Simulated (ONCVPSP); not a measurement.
## Cutoff test, Np, ONCV

Np, optimised norm-conserving Vanderbilt (ONCV), made with ONCVPSP 4.0.1 (Wu-Cohen, scalar-relativistic). Core [Xe] 4f14 5d10, reference 5f4 6s2 6p6 6d1 7s1 (charge +1). Waves: 6s+7s: rc 2.70 bohr, ncon 5, nbas 8, qcut 5.8 1/bohr, 2 projectors; 6p: rc 1.85 bohr, ncon 3, nbas 8, qcut 3.8 1/bohr, 2 projectors, debl 3.5 Ha; 6d: rc 3.85 bohr, ncon 3, nbas 8, qcut 3.9 1/bohr, 2 projectors, debl 0.5 Ha; 5f: rc 1.35 bohr, ncon 4, nbas 7, qcut 9.2 1/bohr, 2 projectors, debl 2.2 Ha. Local part: polynomial inside 0.85 bohr (lpopt 5, dvloc0 3 Ha). Core correction: none.

**Question.** For each optimised wave give the share of its norm inside rc, the residual kinetic energy above qcut (Ha) and the cutoffs (Ha) for errors of 10, 1, 0.1 and 0.01 mHa per electron.

**Answer.**

| wave | norm inside rc | residual KE | 10 mHa | 1 mHa | 0.1 mHa | 0.01 mHa |
| --- | --- | --- | --- | --- | --- | --- |
| 6s | 0.989 | 2.0e-07 | 8.0 | 10.7 | 12.8 | 14.4 |
| 7s | 0.193 | 2.9e-07 | 6.8 | 10.2 | 12.6 | 14.4 |
| 6p | 0.597 | 5.3e-03 | 4.2 | 40.8 | 83.9 | not reached |
| p projector 2 | 0.083 | 2.6e-02 | 9.5 | 32.1 | 77.1 | 102.7 |
| 6d | 0.819 | 7.5e-08 | 3.4 | 4.6 | 5.5 | 6.4 |
| d projector 2 | 0.124 | 2.8e-07 | 3.2 | 4.5 | 5.6 | 6.5 |
| 5f | 0.565 | 3.1e-03 | 37.9 | 64.4 | 108.5 | 143.4 |
| f projector 2 | 0.065 | 1.9e-03 | 35.9 | 44.5 | 73.5 | 116.0 |

The occupied waves need 64 Ha and 109 Ha for 1 and 0.1 mHa. Note: ghosts flagged at negative energy: s at -556.1 eV, p at -197.2 eV, d at -2867.8 eV; GHOST(+) flagged for s at 66.3 eV. A true bound ghost makes a file unfit for plane-wave use.

Timing: the ONCVPSP run behind this took 8.6 s of wall time on one thread (processor not recorded).
